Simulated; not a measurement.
Cs2+, configuration [Kr] 4d10 5s2 5p5 (the NIST ground configuration).

Method: scalar-relativistic Kohn-Sham, SCAN, spin-polarised, spherical densities, finite nucleus; open shells are filled with parallel spins first (spin-orbit coupling, left out, can overturn this in heavy ions); meta-GGA in the generalised Kohn-Sham scheme; Fermi nuclear charge, rms radius 4.8041 fm; computed with a radial shooting solver on a logarithmic mesh with Libxc functionals.

Energy parts (eV):
part                      energy
total                 -211898.29
kinetic                223256.71
electron-nucleus      -511844.55
Hartree                 81930.97
exchange-correlation    -5241.42

Orbitals (lengths in bohr, moments of r in powers of bohr; r(90%) holds 90 % of the orbital's charge):
orbital  occ.  eigenvalue (eV)  r(90%)      <r^4>      <r^2>
1s up       1        -35875.49  0.0470  2.249e-06  0.0009253
1s down     1        -35875.43  0.0470  2.249e-06  0.0009253
2s up       1        -5660.654   0.173  0.0003776    0.01482
2s down     1        -5660.628   0.173  0.0003776    0.01482
2p up       3        -5075.780   0.160  0.0002748    0.01177
2p down     3        -5075.730   0.160  0.0002748    0.01177
3s up       1        -1198.174   0.438    0.01572     0.1017
3s down     1        -1198.137   0.438    0.01572     0.1017
3p up       3        -1008.417   0.445    0.01653     0.1020
3p down     3        -1008.364   0.445    0.01653     0.1020
3d up       5        -730.7332   0.429    0.01420    0.08842
3d down     5        -730.6726   0.429    0.01420    0.08841
4s up       1        -242.5815   0.999     0.4337     0.5447
4s down     1        -242.4699   0.999     0.4336     0.5449
4p up       3        -181.5481    1.08     0.5837     0.6218
4p down     3        -181.4456    1.08     0.5824     0.6216
4d up       5         -92.5774    1.27      1.113     0.8156
4d down     5         -92.4212    1.26      1.100     0.8124
5s up       1         -43.9852    2.47      15.99      3.298
5s down     1         -42.9145    2.47      16.09      3.302
5p up       3         -29.6483    2.87      29.24      4.410
5p down     2         -28.6124    2.89      30.05      4.455

The highest occupied level is 5p down at -28.612 eV. The electron density at the nucleus is 3.063e+05 e/bohr^3 (large components only). The spin density at the nucleus is 0.1768 e/bohr^3 (1s -0.1627, 2s 0.0774, 3s 0.2612, 4s 0.8398, 5s -0.8388). For comparison, the ionisation energy in NIST's Atomic Spectra Database is 33.195 eV (semi-empirical). In exact Kohn-Sham theory the highest level is minus the ionisation energy, but local and semilocal functionals leave it too shallow, through self-interaction and a potential that decays too fast; potentials with the right tail come closer. The density falls to 0.001 e/bohr^3 at r = 3.79 bohr. Summed over all electrons, <r^2> = 43.50 bohr^2, which gives a Langevin (diamagnetic) susceptibility term of -34.5 x 10^-6 cm^3/mol. Spin moment in Bohr magnetons: 1.

Run time: the calculation behind this took 0.38 s on one thread (processor not recorded).
